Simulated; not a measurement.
def2 core potentials replace the inner electrons of Sn.

# [(CH3Sn)12O14(OH)6]2+ (charge 2, multiplicity 1)

Computed with PBE-D3(BJ)/def2-SVP.

The HOMO is -10.98 eV, the LUMO is -7.45 eV and the HOMO–LUMO gap is 3.53 eV. The vertical electron affinity (Delta-SCF) is 6.11 eV and the total energy comes out as -123962.98 eV.

```xyz
86

Sn     3.2569     0.0086    -0.2065
Sn     1.6235     2.8332     0.2090
Sn    -1.6413     2.8354    -0.2142
Sn    -3.2745     0.0033     0.2051
Sn    -1.6375    -2.8212    -0.2201
Sn     1.6256    -2.8202     0.1935
O      2.5767     1.3445     1.3208
O     -0.1421     2.9163     1.3205
O     -2.4513     1.5737     1.3080
O     -2.4477    -1.5667     1.3025
O     -0.1365    -2.9049     1.3076
O      2.5753    -1.3347     1.3135
Sn     1.9593     0.0023     2.8927
Sn    -1.0023     1.7059     2.8878
Sn    -0.9985    -1.7017     2.8834
O     -0.0078     0.0031     2.0754
O      0.8960     1.5746     3.9496
O     -1.9716    -0.0021     3.8464
O      0.8978    -1.5744     3.9460
O      2.4471     1.5766    -1.3196
O      0.1310     2.9065    -1.3126
O     -2.5891     1.3369    -1.3171
O     -2.5946    -1.3344    -1.3305
O      0.1277    -2.9001    -1.3329
O      2.4459    -1.5569    -1.3264
Sn     0.9729     1.7205    -2.8944
Sn    -1.9786     0.0169    -2.8976
Sn     0.9793    -1.6931    -2.9049
O     -0.0062     0.0089    -2.0866
O     -0.9863     1.7117    -3.8558
O     -0.9146    -1.5599    -3.9607
O      1.8119     0.0157    -3.9579
C      5.3922     0.0068    -0.3399
H      5.7667    -0.9560     0.0529
H      5.7772     0.8473     0.2661
H      5.6828     0.1316    -1.3989
C      2.6946     4.6799     0.3466
H      2.9368     4.8733     1.4074
H      2.0544     5.4855    -0.0568
H      3.6212     4.5879    -0.2491
C     -2.7087     4.6819    -0.3660
H     -3.6476     4.5880     0.2096
H     -2.9253     4.8718    -1.4331
H     -2.0770     5.4869     0.0513
C     -5.4072     0.0021     0.3582
H     -5.7891    -0.9364    -0.0832
H     -5.7955     0.8767    -0.1949
H     -5.6792     0.0672     1.4275
C     -2.6998    -4.6730    -0.3569
H     -2.7688    -4.9671    -1.4200
H     -3.7089    -4.5281     0.0701
H     -2.1428    -5.4353     0.2181
C      2.6963    -4.6678     0.3258
H      2.1792    -5.4125    -0.3066
H      2.7052    -4.9991     1.3802
H      3.7273    -4.5025    -0.0364
C      3.7591    -0.0006     4.0681
H      4.3445    -0.9004     3.8042
H      3.4894    -0.0140     5.1400
H      4.3346     0.9113     3.8245
C     -1.8931     3.2569     4.0800
H     -1.6738     3.0728     5.1480
H     -2.9838     3.2404     3.9013
H     -1.4652     4.2252     3.7616
C     -1.8867    -3.2650     4.0615
H     -1.4463    -4.2282     3.7451
H     -2.9753    -3.2585     3.8715
H     -1.6806    -3.0820     5.1322
H      1.3311     2.3261     4.3943
H     -2.1060    -0.0037     4.8135
H      1.3343    -2.3283     4.3852
C      1.8808     3.2723    -4.0726
H      2.9368     3.3697    -3.7608
H      1.3336     4.2124    -3.8777
H      1.8199     3.0052    -5.1437
C     -3.7679     0.0107    -4.0890
H     -4.3868    -0.8511    -3.7771
H     -3.4986    -0.0767    -5.1582
H     -4.3052     0.9587    -3.9018
C      1.8829    -3.2492    -4.0810
H      1.7615    -3.0074    -5.1528
H      1.3801    -4.2036    -3.8395
H      2.9544    -3.3072    -3.8153
H     -1.0537     1.8307    -4.8226
H     -1.3469    -2.3126    -4.4059
H      2.6826     0.0156    -4.3980
```
Charge +2, spin multiplicity 1.
